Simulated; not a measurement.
Consider the formal exchange of groups at a B–B bond: `BB(F)BF` + `BC` → `BCB(B)F` + `BF`.

Gas-phase electronic energies from the program, PBE0-D4/def2-TZVP geometries. CCSD(T)/CBS adds triple-zeta CCSD(T) − MP2 to the extrapolated MP2 energy (def2 sets, frozen cores). This one scheme is used for every species. DFT in def2-TZVPP. One conformer a species, not always the lowest.

CCSD(T)/CBS gives -61.3 kJ/mol.

Problem. Another level gave -61.3 kJ/mol. Which?
A. MP2/def2-TZVPP
B. revPBE/def2-TZVPP
C. revPBE-D4/def2-TZVPP
D. RPA@PBE/def2-TZVPP

Solution. D. RPA@PBE/def2-TZVPP -61.3, revPBE-D4 -53.9, revPBE -47.4, MP2/def2-TZVPP -69.3 kJ/mol.

Largest T1 diagnostic among the species: 0.014.

From BLYP to BHLYP (50 % exact exchange), in def2-TZVPP and without D4, ΔE moves by −7.7 kJ/mol. At CCSD(T), def2-SVP lies −3.3 kJ/mol from the extrapolated value and def2-TZVPP −0.8 kJ/mol.

CCSD(T)/CBS has its own doubt, a few kJ/mol and more with outer-core shells, so smaller differences from it don't rank the levels.

Wall times of runs on species here (4 to 11 atoms): revPBE-D4/def2-TZVPP single point (4 runs), 0.3 to 3 s each; PBE0-D4/def2-TZVP vibrational analysis (4 runs), 2.1 s to 3.6 min each. They ran on 2 threads of Arm Neoverse V1 (where recorded). Some hosts were shared, so the times are rough. The program was a development build.
